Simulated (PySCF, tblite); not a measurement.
Isomers of C5H10FNSi2, one GFN2-xTB conformer each. Single-point energies are computed at PBE0/pcSseg-1 (PySCF, gas phase, no added dispersion term), electronic only.

| SMILES | GFN2-xTB relative energy (kcal/mol) |
| --- | --- |
| N#C[C@@]1(F)CCC[SiH2][SiH2]1 | 64.1 |
| N#CC1(F)[SiH2]CCC[SiH2]1 | 62.8 |
| N#C[C@@]1([SiH2]F)CCC[SiH2]1 | 9.1 |
| CC#C/C=C/N([SiH3])[SiH2]F | 0.0 |
| C#C[Si@@H](N[SiH3])C1(F)CC1 | 66.9 |
| N#C[C@]1(F)CC[SiH2]C[SiH2]1 | 62.1 |
| C=C[C@@H]([SiH2]C#N)[C@H](F)[SiH3] | 87.2 |

Conformers: `[N:1]#[C:2][C@@:3]1([F:4])[CH2:5][CH2:6][CH2:7][SiH2:8][SiH2:9]1` with C2–C3–C5–C6 -172°, C3–C5–C6–C7 -76°, C5–C6–C7–Si8 70°, C6–C7–Si8–Si9 -51°; `[N:1]#[C:2][C:3]1([F:4])[SiH2:5][CH2:6][CH2:7][CH2:8][SiH2:9]1` with C2–C3–Si5–C6 -72°, C3–Si5–C6–C7 -56°, Si5–C6–C7–C8 68°, C6–C7–C8–Si9 -68°; `[N:1]#[C:2][C@@:3]1([SiH2:4][F:5])[CH2:6][CH2:7][CH2:8][SiH2:9]1` with C2–C3–Si4–F5 -176°, C2–C3–C6–C7 77°, C3–C6–C7–C8 52°, C6–C7–C8–Si9 -38°, C7–C8–Si9–C3 14°; `[CH3:1][C:2]#[C:3]/[CH:4]=[CH:5]/[N:6]([SiH3:7])[SiH2:8][F:9]` with C4–C5–N6–Si7 178°, C5–N6–Si8–F9 -179°; `[CH:1]#[C:2][Si@@H:3]([NH:4][SiH3:5])[C:6]1([F:7])[CH2:8][CH2:9]1` with C2–Si3–N4–Si5 -62°, C2–Si3–C6–F7 -95°; `[N:1]#[C:2][C@:3]1([F:4])[CH2:5][CH2:6][SiH2:7][CH2:8][SiH2:9]1` with C2–C3–C5–C6 172°, C3–C5–C6–Si7 66°, C5–C6–Si7–C8 -55°, C6–Si7–C8–Si9 47°; `[CH2:1]=[CH:2][C@@H:3]([SiH2:4][C:5]#[N:6])[C@H:7]([F:8])[SiH3:9]` with C1–C2–C3–Si4 103°, C2–C3–Si4–C5 -70°, C2–C3–C7–F8 -91°.

Q: What does PBE0/pcSseg-1 give for the same structures?

A: 
```
                            SMILES  PBE0/pcSseg-1 E (Eh)  PBE0/pcSseg-1 (kcal/mol)  GFN2-xTB (kcal/mol)  point group
      N#C[C@@]1([SiH2]F)CCC[SiH2]1            -929.48374                       0.0                  9.1           C1
         CC#C/C=C/N([SiH3])[SiH2]F            -929.43690                      29.4                  0.0            –
       N#C[C@]1(F)CC[SiH2]C[SiH2]1            -929.42436                      37.3                 62.1           C1
          N#CC1(F)[SiH2]CCC[SiH2]1            -929.41207                      45.0                 62.8           Cs
      N#C[C@@]1(F)CCC[SiH2][SiH2]1            -929.40827                      47.4                 64.1           C1
C=C[C@@H]([SiH2]C#N)[C@H](F)[SiH3]            -929.37539                      68.0                 87.2           C1
       C#C[Si@@H](N[SiH3])C1(F)CC1            -929.37495                      68.3                 66.9           C1
```

GFN2-xTB puts CC#C/C=C/N([SiH3])[SiH2]F lowest instead; measured from each level's own lowest isomer, the values differ by up to 29.4 kcal/mol (CC#C/C=C/N([SiH3])[SiH2]F: 0.0 against 29.4). As drawn, the lowest has a C≡N group and an Si–F bond, which the highest lacks; the highest has a three-membered ring, a C≡C bond and an N–H bond, which the lowest lacks. Neighbours under 2.5 kcal/mol apart (N#CC1(F)[SiH2]CCC[SiH2]1 and N#C[C@@]1(F)CCC[SiH2][SiH2]1; C=C[C@@H]([SiH2]C#N)[C@H](F)[SiH3] and C#C[Si@@H](N[SiH3])C1(F)CC1) can change places with a better method, another conformer or zero-point energy.

Q: Which frontier levels, dipoles and rotational constants go with these structures?

A: 
```csv
SMILES,"HOMO (eV, PBE0/pcSseg-1)",LUMO (eV),dipole (D),"A, B, C (MHz)"
N#C[C@@]1([SiH2]F)CCC[SiH2]1,-8.32,-0.09,2.91,"1457, 1014, 814.5"
CC#C/C=C/N([SiH3])[SiH2]F,-5.90,-0.18,1.06,"2575, 437.3, 378.1"
N#C[C@]1(F)CC[SiH2]C[SiH2]1,-8.37,-0.27,4.22,"1968, 881.0, 740.7"
N#CC1(F)[SiH2]CCC[SiH2]1,-8.13,-0.75,4.60,"1422, 1051, 914.8"
N#C[C@@]1(F)CCC[SiH2][SiH2]1,-8.34,-0.75,4.50,"1902, 895.0, 738.7"
C=C[C@@H]([SiH2]C#N)[C@H](F)[SiH3],-7.71,-0.48,3.69,"1565, 694.6, 610.6"
C#C[Si@@H](N[SiH3])C1(F)CC1,-7.57,-0.35,0.82,"1583, 753.5, 586.7"
```

Q: What happens when harmonic zero-point energies from GFN2-xTB frequencies are added?

A: 
| SMILES | ZPE (kcal/mol) | electronic (kcal/mol) | with ZPE (kcal/mol) |
| --- | --- | --- | --- |
| N#C[C@@]1([SiH2]F)CCC[SiH2]1 | 84.6 | 0.0 | 0.0 |
| CC#C/C=C/N([SiH3])[SiH2]F | 80.2 | 29.4 | 25.0 |
| N#C[C@]1(F)CC[SiH2]C[SiH2]1 | 83.2 | 37.3 | 35.9 |
| N#CC1(F)[SiH2]CCC[SiH2]1 | 83.6 | 45.0 | 44.0 |
| N#C[C@@]1(F)CCC[SiH2][SiH2]1 | 83.8 | 47.4 | 46.6 |
| C=C[C@@H]([SiH2]C#N)[C@H](F)[SiH3] | 79.8 | 68.0 | 63.2 |
| C#C[Si@@H](N[SiH3])C1(F)CC1 | 81.2 | 68.3 | 64.9 |

The zero-point energies span 4.8 kcal/mol. The order is unchanged.

Wall time of the runs with 19 atoms in the input: PBE0/pcSseg-1 NMR shielding in PySCF (7 runs), 58 s to 2.3 min each. They ran on one thread of various AMD EPYC, Arm Neoverse and Intel Xeon processors. Each time covers all that its run computed. The hosts were shared with other jobs.
